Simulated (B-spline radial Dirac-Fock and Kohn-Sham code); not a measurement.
## X-ray scattering factor of Pu⁹⁺

System: the Pu⁹⁺ ion, configuration [Xe] 4f14 5d10 5f3 6s2 6p2.

Calculated with a B-spline atomic structure program, using Dirac-Fock densities. f₀ is the Fourier transform of the spherical electron density, S the Waller-Hartree incoherent function, and s = sin θ/λ.

| s (Å⁻¹) | f₀ | S |
| --- | --- | --- |
| 0 | 85.000 | 0.000 |
| 0.09 | 83.277 | 1.678 |
| 0.11 | 82.463 | 2.428 |
| 0.14 | 80.998 | 3.715 |
| 0.16 | 79.880 | 4.646 |
| 0.19 | 78.030 | 6.098 |
| 0.23 | 75.326 | 8.053 |
| 0.28 | 71.733 | 10.411 |
| 0.33 | 68.087 | 12.621 |
| 0.4 | 63.157 | 15.495 |
| 0.48 | 58.007 | 18.579 |
| 0.58 | 52.404 | 22.254 |
| 0.69 | 47.210 | 26.078 |
| 0.83 | 41.765 | 30.582 |
| 0.99 | 36.723 | 35.217 |
| 1.19 | 31.601 | 40.115 |
| 1.43 | 26.557 | 44.741 |
| 1.71 | 21.864 | 49.109 |
| 2.05 | 17.825 | 53.679 |
| 2.46 | 14.892 | 58.478 |
| 2.94 | 12.812 | 63.117 |
| 3.53 | 10.741 | 67.339 |
| 4.23 | 8.499 | 70.807 |

f₀ starts at the number of electrons, 85, and has fallen to half at s ≈ 0.81 Å⁻¹. The sum of ⟨r²⟩ over the electrons is 29.72 bohr².
